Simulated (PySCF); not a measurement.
A PySCF script (with the pyscf-properties extension) for the NMR shieldings of C5H15AsBN, on a GFN2-xTB geometry:

```python
import basis_set_exchange as bse
import numpy as np
from pyscf import gto, dft
from pyscf.prop import nmr

atoms = """
C    -1.232867   -0.173554    2.099899
C     0.198948    0.366915    2.009146
B     0.765149    0.152089    0.535050
N     0.869236    1.244554   -0.315062
As   -2.022444    1.437083   -1.533843
C     1.091204   -1.290014    0.016684
C     0.524390   -1.748563   -1.309473
C     1.991252   -1.542596   -1.169519
H    -1.647962   -0.027272    3.095671
H    -1.875319    0.337845    1.379014
H    -1.251984   -1.236219    1.870030
H     0.809520   -0.150305    2.752616
H     0.185791    1.423343    2.288282
H     1.232928    1.184049   -1.252862
H     0.710343    2.193041   -0.015259
H    -2.110972    2.546092   -0.535902
H    -1.257302    2.350183   -2.441887
H    -3.294516    1.931178   -2.156220
H     1.128372   -2.070944    0.769420
H     0.150905   -2.758698   -1.383340
H    -0.047353   -1.030042   -1.884191
H     2.629407   -2.413955   -1.144954
H     2.448522   -0.697225   -1.663224
"""
names = dict.fromkeys(["C", "B", "N", "As", "H"], "pcSseg-1")
basis = {el: gto.basis.parse(bse.get_basis(n, elements=[el], fmt="nwchem")) for el, n in names.items()}
mol = gto.M(atom=atoms, basis=basis, charge=0, verbose=0)
mf = dft.RKS(mol, xc="PBE0")
mf.grids.level = 2
mf.grids.alignment = dft.numint.BLKSIZE   # the property module wants whole blocks of grid points
mf.conv_tol = 1e-9
mf.kernel()

calc = nmr.RKS(mf)   # GIAO
C = mf.mo_coeff
Co = C[:, mf.mo_occ > 0]
resp = mf.gen_response(singlet=True, hermi=2)
def vind(x):   # induced exchange potential for any number of trial vectors
    d = np.einsum("pi,xij,qj->xpq", C, 2 * x.reshape(-1, C.shape[1], Co.shape[1]), Co, optimize=True)
    return np.einsum("xpq,pi,qj->xij", resp(d - d.transpose(0, 2, 1)), C, Co, optimize=True).ravel()
mo1, _ = nmr.rhf.solve_mo1(calc, with_cphf=vind)
sigma = calc.kernel(mo1)
for i, s in enumerate(sigma):   # ppm
    w = np.linalg.eigvalsh((s + s.T) / 2)
    print("%2d %-2s iso %8.1f  s11 %8.1f  s22 %8.1f  s33 %8.1f" % (i, mol.atom_pure_symbol(i), w.mean(), *w))
```

**Question.** What does it print?

**Answer.** 
```
 0 C  iso    175.1  s11    170.9  s22    172.0  s33    182.5
 1 C  iso    167.6  s11    160.1  s22    165.0  s33    177.8
 2 B  iso     54.9  s11     11.9  s22     35.0  s33    117.7
 3 N  iso    165.5  s11     80.3  s22    200.8  s33    215.4
 4 As iso   1971.5  s11   1879.2  s22   2009.5  s33   2025.8
 5 C  iso    184.9  s11    148.7  s22    178.3  s33    227.8
 6 C  iso    176.4  s11    146.7  s22    173.2  s33    209.1
 7 C  iso    179.9  s11    155.7  s22    172.9  s33    211.2
 8 H  iso     30.4  s11     25.7  s22     27.4  s33     38.1
 9 H  iso     30.5  s11     24.6  s22     30.0  s33     37.0
10 H  iso     30.5  s11     26.3  s22     30.1  s33     35.1
11 H  iso     30.6  s11     27.2  s22     28.0  s33     36.5
12 H  iso     31.1  s11     27.9  s22     29.2  s33     36.2
13 H  iso     28.9  s11     24.5  s22     28.8  s33     33.5
14 H  iso     28.4  s11     24.8  s22     26.1  s33     34.2
15 H  iso     29.8  s11     22.8  s22     25.6  s33     41.1
16 H  iso     29.9  s11     22.8  s22     25.5  s33     41.5
17 H  iso     29.6  s11     21.9  s22     22.9  s33     44.2
18 H  iso     31.6  s11     24.2  s22     29.5  s33     40.9
19 H  iso     31.0  s11     25.3  s22     26.5  s33     41.2
20 H  iso     31.0  s11     24.3  s22     28.0  s33     40.6
21 H  iso     31.0  s11     24.6  s22     26.5  s33     42.0
22 H  iso     31.5  s11     25.0  s22     30.3  s33     39.3
```

These numbers come from an equivalent density-fitted implementation of the same equations, which agrees with the script to about 0.01 ppm for H and up to a few tenths of a ppm for heavy atoms, so last digits may differ.

Relativistic effects, spin–orbit coupling among them, are left out; they matter for As and for the light atoms bonded to it.

Size and cost of the density-fitted run: 235 basis functions, 2.1 min wall time on 1 thread of an Arm Neoverse N1, shared host; peak memory 1.1 GiB.
